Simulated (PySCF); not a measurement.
PySCF input for B(Cl)3(OH2) (BCl3H2O), SMILES ClB(Cl)Cl.O (of its parts, which are bonded in the computed structure), neutral, multiplicity 1, ωB97X-D3(BJ)/def2-SVP. 

```python
import numpy as np
from pyscf import gto, scf, dft
import os
os.environ['JAX_PLATFORMS'] = 'cpu'
from ase import Atoms, units
from ase.calculators.calculator import Calculator, all_changes
from sella import Sella

mol = gto.M(
    atom='''
    B    -0.01788764    0.03951866   -0.00000000
    Cl    0.41707585   -0.83147645    1.52269406
    Cl    0.23729530    1.79320517   -0.00000035
    Cl    0.41707585   -0.83147702   -1.52269374
    O    -1.76539904   -0.14091923    0.00000004
    H    -2.00098422   -0.64225931   -0.79895069
    H    -2.00098422   -0.64225901    0.79895094
    ''',
    basis='def2-SVP',
    charge=0,
    spin=0,
    max_memory=1600,
    verbose=3,
)
mf = dft.RKS(mol, xc='wb97x-d3bj').density_fit(auxbasis='def2-universal-jkfit')
mf.grids.level = 3
mf.conv_tol = 1e-9
mf.max_cycle = 100
mf.kernel()
grad = mf.nuc_grad_method()
grad.grid_response = mol.nao <= 150
scan = grad.as_scanner()
scan.verbose = scan.base.verbose = 0
class SCF(Calculator):
    implemented_properties = ['energy', 'forces']
    def calculate(self, atoms=None, properties=None, system_changes=all_changes):
        super().calculate(atoms, properties, system_changes)
        e, g = scan(mol.set_geom_(self.atoms.positions, unit='Angstrom', inplace=False))
        assert scan.converged
        self.results = {'energy': float(e) * units.Hartree, 'forces': -np.asarray(g) * units.Hartree / units.Bohr}
atoms = Atoms(mol.elements, mol.atom_coords(unit='Angstrom'), calculator=SCF())
conv = Sella(atoms, order=0, internal=True, allow_fragments=True).run(fmax=0.002, steps=150)
mol_eq = mol.set_geom_(atoms.positions, unit='Angstrom', inplace=False)
print(mol_eq.tostring(format='xyz'))
mf.reset(mol_eq)
mf.verbose = 3
mf.kernel()
```

It prints:

```
converged SCF energy = -1481.55885400495
     Step          Energy         fmax         cmax       rtrust          rho
Sella   0   -40315.269894       0.4915       0.0000       0.1000       1.0000
Sella   1   -40315.281866       0.4915       0.0000       0.1000       1.5876
Sella   2   -40315.292074       0.4006       0.0000       0.1000       0.9343
Sella   3   -40315.293290       0.2351       0.0000       0.1000       1.3796
Sella   4   -40315.293941       0.0697       0.0000       0.1000       1.1149
Sella   5   -40315.293972       0.0234       0.0000       0.1000       1.2584
Sella   6   -40315.293981       0.0115       0.0000       0.1000       1.2984
Sella   7   -40315.293984       0.0049       0.0000       0.1000       1.2152
7
XYZ from PySCF
B          -0.07248776        0.03976149        0.00000001
Cl          0.38812761       -0.83474814        1.52929895
Cl          0.24584917        1.80166223       -0.00000029
Cl          0.38812739       -0.83474879       -1.52929860
O          -1.73868144       -0.12441395        0.00000001
H          -1.96237145       -0.65159018       -0.78752304
H          -1.96237164       -0.65158986        0.78752322
converged SCF energy = -1481.55973927462
```

Self-consistency was reached.
